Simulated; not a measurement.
Isomers of C2H8OSi2, relaxed with PBE0-D4/def2-TZVP; electronic energies, one conformer each and not always the lowest. Functionals use def2-TZVPP; CBS adds triple-zeta CCSD(T) − MP2 to the MP2 limit of def2-TZVPP and def2-QZVPP.

(1) Order them by energy at frozen-core CCSD(T)/CBS, lowest first. (Best estimate.)
A. `[SiH3]C[SiH]1CO1`
B. `OC1C[SiH2][SiH2]1`
C. `COC1[SiH2][SiH2]1`
D. `O[Si]1([SiH3])CC1`
E. `C[SiH]1CO[SiH2]1`
F. `C1C[SiH2][SiH2]O1`

(2) How do r2SCAN-D4, HF/CBS(def2), PBE0-D4, B3LYP-D4 place them (kJ/mol, against `C1C[SiH2][SiH2]O1`)? (Estimate.)

## Answers

(1) F (0.0 kJ/mol), E (36.2 kJ/mol), D (43.9 kJ/mol), A (88.7 kJ/mol), B (160.2 kJ/mol), C (283.9 kJ/mol).

(2) Computed: 
```json
{"isomer": "`C[SiH]1CO[SiH2]1`", "r2SCAN-D4": "34.1", "HF/CBS(def2)": "42.4", "PBE0-D4": "35.3", "B3LYP-D4": "34.7"}
{"isomer": "`OC1C[SiH2][SiH2]1`", "r2SCAN-D4": "159.1", "HF/CBS(def2)": "184.7", "PBE0-D4": "152.4", "B3LYP-D4": "164.0"}
{"isomer": "`COC1[SiH2][SiH2]1`", "r2SCAN-D4": "272.4", "HF/CBS(def2)": "303.6", "PBE0-D4": "272.5", "B3LYP-D4": "275.5"}
{"isomer": "`O[Si]1([SiH3])CC1`", "r2SCAN-D4": "39.1", "HF/CBS(def2)": "56.9", "PBE0-D4": "43.5", "B3LYP-D4": "46.0"}
{"isomer": "`[SiH3]C[SiH]1CO1`", "r2SCAN-D4": "85.1", "HF/CBS(def2)": "96.7", "PBE0-D4": "96.8", "B3LYP-D4": "89.5"}
```

B3LYP here is the variant with VWN-RPA as its local correlation; programs differ in this.

Wall times of runs on species here (13 atoms): PBE0-D4/def2-TZVPP single point (6 runs), 3.1 to 6 s each; B3LYP-D4/def2-TZVPP single point (6 runs), 5 to 11 s each; PBE0-D4/def2-TZVP relaxation (6 runs), 23 to 47 s each; PBE0-D4/def2-TZVP vibrational analysis (3 runs), 3 to 5.2 min each. They ran on 4 threads of various Arm Neoverse and Intel Xeon processors (where recorded). Some hosts were shared with other jobs. The program was a development build.
